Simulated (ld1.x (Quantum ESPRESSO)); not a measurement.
# Plane-wave convergence, TM potential for actinium (Ac)

Ac (Z = 89), norm-conserving Troullier–Martins (Kleinman–Bylander form), made with ld1.x (Quantum ESPRESSO) 7.5 (LDA (PZ), scalar-relativistic). Core [Rn], reference 5f0 6d1 7s0 7p0 (charge +2). Waves: 7s (bound, empty): rc 3.00 bohr; 7p (bound, empty): rc 4.20 bohr; 6d (bound): rc 3.35 bohr; 5f (bound, empty): rc 1.40 bohr. Local part: the f channel. Core correction: a·sin(br)/r model core inside 1.30 bohr.

The pseudo-atom Hamiltonian at the reference potential is diagonalised in spherical Bessel functions j_l(qr) that vanish at 20 bohr, with q² up to the cutoff. All-electron valence levels (Ry): 7s -1.0404, 7p -0.7117, 6d -0.9967, 5f -0.9096.

How do the lowest levels (Ry) of each channel move with the cutoff, and are there ghosts?

| cutoff (Ry) | s #1 | s #2 | s #3 | p #1 | p #2 | p #3 | p #4 | d #1 | d #2 | d #3 | f #1 | Σ f·Δε (mRy) |
| --- | --- | --- | --- | --- | --- | --- | --- | --- | --- | --- | --- | --- |
| 8 | -11.1732 | -1.0379 | -0.4408 | -5.6062 | -0.7116 | -0.3295 | -0.1708 | -0.9959 | -0.3866 | -0.2034 | -0.4051 | 0.9 |
| 10 | -12.9699 | -1.0404 | -0.4442 | -7.0830 | -0.7116 | -0.3306 | -0.1729 | -0.9967 | -0.3872 | -0.2038 | -0.4200 | 0.1 |
| 12 | -14.4178 | -1.0417 | -0.6391 | -8.5188 | -0.7117 | -0.3326 | -0.1769 | -0.9967 | -0.3875 | -0.2040 | -0.4367 | 0.0 |
| 400 | -21.1685 | -5.7582 | -1.0404 | -17.2349 | -2.3194 | -0.7117 | -0.3284 | -2.8643 | -0.9967 | -0.3862 | -0.9095 | 0.0 |

Result: ghost states, extra bound levels that the all-electron valence spectrum of the same l lacks: s at -288.0 eV, p at -234.5 eV, s at -78.3 eV, d at -39.0 eV, p at -31.6 eV (a true bound ghost makes a file unfit for plane-wave use); 10 mRy is reached at 8 Ry and 1 mRy at 8 Ry.

The cutoffs count occupied waves only; the empty 5f level needs 80 Ry at the loose tolerance. Its largest configuration-test error is -2228 meV.

Run time: the calculation behind this needed 3 s of wall time on one thread (processor not recorded).
